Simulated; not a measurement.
The astatine ion At4+, 81 electrons, occupied as [Xe] 4f14 5d9 6s2 6p1 5f1 (not the ground configuration). Method: Dirac Kohn-Sham, PBE, spin-unpolarised, spherical densities, point nucleus; open shells are shared between the two j in proportion to 2j + 1; computed with a radial shooting solver on a logarithmic mesh with Libxc functionals. Some entries of the table are withheld. Estimate them.

| orbital | occ. | eigenvalue (hartree) | <r^2> (bohr^2) | <1/r> (bohr^-1) |
|---|---|---|---|---|
| 1s1/2 | 2 | -3520.925 | 0.0003248 | (1) |
| 2s1/2 | 2 | -639.1957 | 0.004850 | (2) |
| 2p1/2 | 2 | -614.6342 | 0.003395 | 26.64 |
| 2p3/2 | 4 | -519.0555 | 0.004571 | 20.80 |
| 3s1/2 | 2 | -157.3121 | 0.03139 | 9.780 |
| 3p1/2 | 2 | -146.2178 | 0.02843 | 9.682 |
| 3p3/2 | 4 | -124.6691 | 0.03470 | 8.150 |
| 3d3/2 | 4 | -106.6691 | (3) | 8.051 |
| 3d5/2 | 6 | -102.1393 | (4) | 7.719 |
| 4s1/2 | 2 | -38.44171 | (5) | 4.167 |
| 4p1/2 | 2 | -33.57809 | 0.1502 | 4.055 |
| 4p3/2 | 4 | -28.19561 | 0.1802 | 3.526 |
| 4d3/2 | 4 | (6) | (7) | 3.335 |
| 4d5/2 | 6 | (8) | (9) | 3.219 |
| 4f5/2 | 6 | -9.07620 | 0.2039 | 2.908 |
| 4f7/2 | 8 | -8.83717 | 0.2096 | 2.863 |
| 5s1/2 | 2 | -8.61342 | 0.6924 | 1.777 |
| 5p1/2 | 2 | -6.87013 | 0.7759 | 1.660 |
| 5p3/2 | 4 | -5.75911 | 0.9383 | 1.469 |
| 5d3/2 | 3.6 | -3.25979 | 1.318 | 1.224 |
| 5d5/2 | 5.4 | -3.10802 | 1.398 | 1.183 |
| 6s1/2 | 2 | -2.22157 | 3.527 | 0.7353 |
| 6p1/2 | 0.333333 | -1.75261 | 4.431 | 0.6503 |
| 6p3/2 | 0.666667 | -1.56953 | 5.297 | 0.5870 |
| 5f5/2 | 0.428571 | -0.90985 | 5.328 | 0.6081 |
| 5f7/2 | 0.571429 | -0.90127 | 5.472 | 0.5983 |

Answer. 
(1) 1s1/2 <1/r> (bohr^-1): 107.4
(2) 2s1/2 <1/r> (bohr^-1): 26.72
(3) 3d3/2 <r^2> (bohr^2): 0.02632
(4) 3d5/2 <r^2> (bohr^2): 0.02801
(5) 4s1/2 <r^2> (bohr^2): 0.1489
(6) 4d3/2 eigenvalue (hartree): -20.33008
(7) 4d3/2 <r^2> (bohr^2): 0.1846
(8) 4d5/2 eigenvalue (hartree): -19.32646
(9) 4d5/2 <r^2> (bohr^2): 0.1946

Cost: the run behind this took 0.18 s (wall time) on one thread of AMD EPYC 7R43. The host was shared with other jobs.
